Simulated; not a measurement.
Isolated molecules relaxed with PBE0-D4/def2-TZVP; ΔE leaves out vibrations. CCSD(T)/CBS adds triple-zeta CCSD(T) − MP2 to the extrapolated MP2 energy (def2 sets, frozen cores). This one scheme is used for every species. Functionals use def2-TZVPP. Each species was taken in one conformer, which may not be the lowest.

Consider the formal exchange of groups at a C–N bond: `FC[NH][AlH2]` + CH₄ → `CCF` + `[NH2][AlH2]`.

`FC[NH][AlH2]`:

```xyz
9

F    -1.249    1.753    0.213
C    -1.080    0.384    0.452
N    -0.220   -0.209   -0.492
Al    1.525   -0.512   -0.288
H    -2.087   -0.044    0.429
H    -0.660    0.296    1.458
H    -0.669   -0.352   -1.386
H     2.315   -1.078   -1.534
H     2.126   -0.237    1.148
```

CH₄:

Cartesian coordinates in Å:
```
C 0.000 0.000 0.000
H 0.177 1.039 -0.275
H 0.242 -0.646 -0.844
H -1.048 -0.132 0.269
H 0.629 -0.262 0.850
```

`CCF`:

Z-matrix (Å, degrees):
```
C
C 1 1.504
H 1 1.092 2 110.8
H 1 1.093 2 109.9 3 119.7
H 1 1.091 2 110.8 3 -120.6
F 2 1.386 1 110.1 3 60.3
H 2 1.094 1 111.6 3 179.4
H 2 1.094 1 111.6 3 -58.8
```

`[NH2][AlH2]`:

```xyz
6

N    -0.522   -0.544    0.558
Al    0.461    0.481   -0.493
H    -1.160   -1.255    0.237
H    -0.525   -0.502    1.564
H     0.336    0.272   -2.057
H     1.410    1.547    0.191
```

```tsv
level	ΔE (kcal/mol)
B2PLYP	-0.3
MP2/def2-TZVPP	-0.3
```

(1) What does CCSD(T)/CBS give? (An estimate is asked.)

(2) What do rigid-rotor, harmonic-oscillator terms from PBE0-D4/def2-TZVP frequencies (298.15 K, 1 bar) make of the CCSD(T)/CBS value? (An estimate is asked.)

Largest T1 diagnostic among the species: 0.012.

Results:

(1) The calculation gave: -1.0 kcal/mol. The listed levels differ from it by 0.7, 0.7 kcal/mol.

(2) The calculation gave: ΔZPE = +0.6 kcal/mol, ΔH = -0.8 kcal/mol, ΔS = 16 J/(mol·K), ΔG = -2.0 kcal/mol.

At CCSD(T), def2-SVP lies +2.3 kcal/mol from the extrapolated value and def2-TZVPP +0.6 kcal/mol. From BLYP to BHLYP (50 % exact exchange), in def2-TZVPP and without D4, ΔE moves by −0.9 kcal/mol. Leaving LDA and LC-ωPBE aside and taking each functional with its dispersion term where it has one, the values, not all of them listed here, spread over 1.5 kcal/mol, from PBE-QIDH to BLYP-D4.

CCSD(T)/CBS has its own doubt, a few kJ/mol and more with outer-core shells, so smaller differences from it don't rank the levels.

Wall-clock times of runs on species here (5 to 9 atoms): CCSD(T)/def2-SVP single point (4 runs), 0.2 to 2.4 s each; BLYP-D4/def2-TZVPP single point (4 runs), 0.25 to 1.8 s each; PBE0-D4/def2-TZVPP single point (4 runs), 0.25 to 2.3 s each; CCSD(T)/def2-TZVPP single point (4 runs), 0.55 to 60 s each; PBE0-D4/def2-TZVP relaxation (4 runs), 0.85 to 21 s each; PBE0-D4/def2-TZVP vibrational analysis (4 runs), 1.7 to 98 s each. They ran on 2 threads of Arm Neoverse V2 (where recorded). Some hosts were shared, and the program was a development build.
